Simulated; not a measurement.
Results of a calculation; reference values are marked as such.
Problem. All-electron atom: Rn3+ in [Hg] 6p3. Code: a radial shooting solver on a logarithmic mesh with Libxc functionals. Model: Dirac Kohn-Sham, PBE, spin-unpolarised, spherical densities, finite nucleus; open shells fill j = l - 1/2 first; Fermi nuclear charge, rms radius 5.6915 fm.

Spin-orbit splittings of the eigenvalues, e(l+1/2) - e(l-1/2), with zeta = 2 splitting/(2l+1) and mean radii in bohr:

shell  occ.  splitting (eV)  zeta (eV)  <r> j=l-1/2  <r> j=l+1/2
2p        6            2750       1834      0.05103      0.06045
3p        6           622.1      414.7       0.1532       0.1703
3d       10           130.3      52.10       0.1475       0.1526
4p        6           156.4      104.2       0.3563       0.3915
4d       10               ?          ?       0.3923       0.4033
4f       14           7.043      2.012       0.4043       0.4101
5p        6           32.71      21.81       0.8112       0.8949
5d       10           4.456      1.782        1.052        1.086
5f        0          0.1721    0.04916        2.483        2.529
6p        3           4.775      3.183        2.019        2.233
6d        0          0.4568     0.1827        3.078        3.154

Estimate the 4d splitting.

Solution. 29.14 eV (zeta = 11.65 eV).

The calculation behind this needed 0.2 s of wall time on one thread of Intel Xeon Platinum 8375C. The host was shared with other jobs, which can slow a run.
